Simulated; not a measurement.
The numbers below are computed, except where a source is named.
All-electron atom: the zirconium ion Zr22+ in [Ar] (the NIST ground configuration). Code: a radial shooting solver on a logarithmic mesh with Libxc functionals. Model: Dirac Kohn-Sham, PBE, spin-unpolarised, spherical densities, point nucleus.

Unscreened Slater integrals over Kohn-Sham orbitals (hartree). Large and small components are both included.

integral,value
"F0(3p3/2,3p3/2)",2.2209
"F2(3p3/2,3p3/2)",1.1210
"F0(3p3/2,3p1/2)",2.2405
"G2(3p3/2,3p1/2)",1.1265
"F0(3p3/2,3s1/2)",2.1996
"G1(3p3/2,3s1/2)",1.4374
"F0(3p3/2,2p3/2)",2.9505
"F2(3p3/2,2p3/2)",0.72187
"G0(3p3/2,2p3/2)",0.28701
"G2(3p3/2,2p3/2)",0.31225
"F0(3p1/2,3p1/2)",2.2608
"F0(3p1/2,3s1/2)",2.2181
"G1(3p1/2,3s1/2)",1.4363
"F0(3p1/2,2p3/2)",2.9961
"G2(3p1/2,2p3/2)",0.31048
"F0(3s1/2,3s1/2)",2.1833
"F0(3s1/2,2p3/2)",2.8670
"G1(3s1/2,2p3/2)",0.28175
"F0(2p3/2,2p3/2)",6.4278
"F2(2p3/2,2p3/2)",3.0562

Cost: the calculation behind this took 0.06 s of wall time on one thread (processor not recorded).
